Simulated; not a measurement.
Two structures, one formula

Two relaxed structures of CH2OSSi, singlet (PBE0-D4/def2-TZVP; forces vanish, vibrations not checked).

A:

```
6
angstrom
C -0.1359 -0.3845 -0.5182
Si -0.1276 0.1369 -2.1820
S -0.4054 -0.9864 0.8875
O -0.3869 0.1737 2.0722
H 1.3880 0.0125 -2.2342
H -0.2344 1.0301 1.6471
```

B:

C1  (0.370, 0.088, -0.488)
Si2  (2.124, 0.043, 0.166)
S3  (-0.611, -0.718, 0.511)
O4  (-2.023, -0.774, 0.145)
H5  (-0.034, 0.554, -1.385)
H6  (2.660, 0.869, -0.997)
(Å)

Computed with an electronic-structure code (basis: def2-TZVPP); correlated methods freeze the cores. B3LYP uses VWN-RPA correlation.

**Question.** Which structure is lower at CCSD(T), and by how much? (To be estimated.)

**Answer.** The calculation gives: B, by 40.8 kJ/mol (electronic energy, against the other). By their contacts, A is CH₂OSSi ([OH][S][C][SiH]) and B is CH₂OSSi ([O][S][CH][SiH]).

All methods give the same order:

```csv
method,E(B) − E(A) (kJ/mol)
PBE-D4,-26.8
r2SCAN-D4,-25.7
PBE0-D4,-32.0
B3LYP-D4,-29.6
wB97M-V,-33.7
HF,-30.9
MP2,-60.1
CCSD,-39.5
CCSD(T),-40.8
```

T1 diagnostic: at most 0.027. The T1 diagnostic is large here, which may signal multireference character or strong orbital relaxation, so CCSD(T) is less sure. The restricted Hartree–Fock reference is unstable towards an unrestricted one at one or more of these structures.

Labels in which every atom is bracketed show which atoms are joined, not bond orders.

For scale, one of the runs: CCSD(T)/def2-TZVPP, 174 basis functions, launched by `dft run in.yaml --threads 2 --pin off --events-out ev --progress --plain --max-ram 4352MiB`. The run took 30 s on 2 CPU threads of an Arm Neoverse V2 (shared host), with 1.5 GiB of host memory at its peak.
